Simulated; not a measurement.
Mn1.25+, configuration [Ar] 3d(up 3, down 2.75) (fractional occupations, a model configuration).

All-electron calculation, scalar-relativistic Kohn-Sham, r2SCAN, spin-polarised, spherical densities, finite nucleus; meta-GGA in the generalised Kohn-Sham scheme; Fermi nuclear charge, rms radius 3.7057 fm. Program: a radial shooting solver on a logarithmic mesh with Libxc functionals.

Energy parts (eV):
total: -31513.804
kinetic: 31862.205
electron-nucleus: -75074.978
Hartree: 13115.741
exchange-correlation: -1416.771

Orbitals (lengths in bohr, moments of r in powers of bohr; r(max) is where P^2 peaks):
orbital  occ.  eigenvalue (eV)   r(max)
1s up       1        -6459.329  0.03988
1s down     1        -6459.331  0.03988
2s up       1        -758.4164   0.2322
2s down     1        -758.2860   0.2321
2p up       3        -641.9270   0.1884
2p down     3        -641.8277   0.1884
3s up       1         -95.3037   0.7371
3s down     1         -94.9854   0.7372
3p up       3         -62.8990   0.7552
3p down     3         -62.5823   0.7554
3d up       3         -13.7014   0.7781
3d down  2.75         -13.4163   0.7790

The highest occupied level is 3d down at -13.416 eV. The electron density at the nucleus is 1.324e+04 e/bohr^3 (large components only). The spin density at the nucleus is -0.0582 e/bohr^3 (1s 0.0016, 2s -0.1342, 3s 0.0744).

The run behind this took 0.09 s of wall time on one thread (processor not recorded).
